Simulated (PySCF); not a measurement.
Successive ionisation energies of berkelium

Calculated with PySCF 2.14, two-component X2C-1e (Gaussian nucleus, no Breit or QED terms), each ion in its own even-tempered basis; GMP2 freezes the deep shells of the larger ions and drops the highest virtual spinors; eV.

```json
{"ion": "Bk⁸⁷⁺", "configuration": "[Ne]", "GHF (spin-free)": "29711.7", "GHF (screened spin-orbit)": "28416.5", "GMP2 (screened spin-orbit)": "28418.3", "NIST": "28380 ± 250", "kind": "theoretical"}
{"ion": "Bk⁸⁸⁺", "configuration": "[He] 2s2 2p5", "GHF (spin-free)": "30171.0", "GHF (screened spin-orbit)": "28869.5", "GMP2 (screened spin-orbit)": "28871.3", "NIST": "28800 ± 300", "kind": "theoretical"}
{"ion": "Bk⁸⁹⁺", "configuration": "[He] 2s2 2p4", "GHF (spin-free)": "30633.5", "GHF (screened spin-orbit)": "29363.3", "GMP2 (screened spin-orbit)": "29364.1", "NIST": "29300 ± 300", "kind": "theoretical"}
{"ion": "Bk⁹⁰⁺", "configuration": "[He] 2s2 2p3", "GHF (spin-free)": "31245.6", "GHF (screened spin-orbit)": "29823.4", "GMP2 (screened spin-orbit)": "29824.2", "NIST": "29800 ± 300", "kind": "theoretical"}
{"ion": "Bk⁹¹⁺", "configuration": "[He] 2s2 2p2", "GHF (spin-free)": "31716.0", "GHF (screened spin-orbit)": "35591.3", "GMP2 (screened spin-orbit)": "35593.5", "NIST": "35500 ± 300", "kind": "theoretical"}
{"ion": "Bk⁹²⁺", "configuration": "[He] 2s2 2p1", "GHF (spin-free)": "32190.0", "GHF (screened spin-orbit)": "36201.0", "GMP2 (screened spin-orbit)": "36197.7", "NIST": "36200 ± 400", "kind": "theoretical"}
{"ion": "Bk⁹³⁺", "configuration": "[He] 2s2", "GHF (spin-free)": "37027.7", "GHF (screened spin-orbit)": "37027.7", "GMP2 (screened spin-orbit)": "37034.6", "NIST": "37000 ± 400", "kind": "theoretical"}
{"ion": "Bk⁹⁴⁺", "configuration": "[He] 2s1", "GHF (spin-free)": "37528.3", "GHF (screened spin-orbit)": "37528.3", "GMP2 (screened spin-orbit)": "37528.6", "NIST": "37457.6 ± 0.9", "kind": "theoretical"}
{"ion": "Bk⁹⁵⁺", "configuration": "1s2", "GHF (spin-free)": "147399.1", "GHF (screened spin-orbit)": "147399.1", "GMP2 (screened spin-orbit)": "147402.0", "NIST": "146917 ± 5", "kind": "theoretical"}
{"ion": "Bk⁹⁶⁺", "configuration": "1s1", "GHF (spin-free)": "149721.5", "GHF (screened spin-orbit)": "149721.5", "GMP2 (screened spin-orbit)": "149721.5", "NIST": "149398 ± 5", "kind": "theoretical"}
```

Where is the largest relative jump?

From Bk⁹⁴⁺ to Bk⁹⁵⁺: 37528.6 to 147402.0 eV, where the electron removed from 1s2 comes from a deeper shell or subshell.
